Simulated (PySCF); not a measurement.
HSe, charge -1, singlet, at a GFN2-xTB geometry (a state made from the parent by changing its charge) (in this run its highest filled SCF level lies above zero, so its values depend strongly on the basis, on diffuse functions most of all). Base run: R2SCAN/6-31G* (PySCF).

Here is a job for PySCF.
```python
from pyscf import gto, scf, dft

mol = gto.M(
    atom='''
Se   -0.00000000   -0.00000000   -0.03928507
H     0.00000000    0.00000000    1.33569224
''',
    basis='6-31g*',
    charge=-1,
    verbose=4,
)

mf = dft.RKS(mol)
mf.xc = 'r2scan'
mf.kernel()
mf.analyze()
```

The base run was repeated with changes; each row names its change, and settings that it needs were set with it.

```json
[
 {"change": "base", "ΔE vs base (mEh)": "0.000", "fitting functions": "-"},
 {"change": "auxbasis = default (with mf = mf.density_fit())", "ΔE vs base (mEh)": "-0.119", "fitting functions": "194"},
 {"change": "auxbasis = def2-universal-jfit", "ΔE vs base (mEh)": "-0.184", "fitting functions": "69"},
 {"change": "auxbasis = even-tempered beta=1.6", "ΔE vs base (mEh)": "-0.070", "fitting functions": "447"},
 {"change": "auxbasis = def2-tzvp-ri", "ΔE vs base (mEh)": "-8993.9", "fitting functions": "174"},
 {"change": "auxbasis = def2-universal-jkfit", "ΔE vs base (mEh)": "-0.111", "fitting functions": "284"},
 {"change": "auxbasis = cc-pvdz-jkfit", "ΔE vs base (mEh)": "-0.119", "fitting functions": "194"},
 {"change": "auxbasis = cc-pvtz-jkfit", "ΔE vs base (mEh)": "-0.117", "fitting functions": "237"},
 {"change": "auxbasis = autoaux", "ΔE vs base (mEh)": "-0.147", "fitting functions": "333"},
 {"change": "auxbasis = def2-svp-ri", "ΔE vs base (mEh)": "-8993.9", "fitting functions": "141"}
]
```

A fitting set is made for a task (jfit for Coulomb, jkfit for Coulomb and exchange, ri for correlation) and for a family of orbital bases.
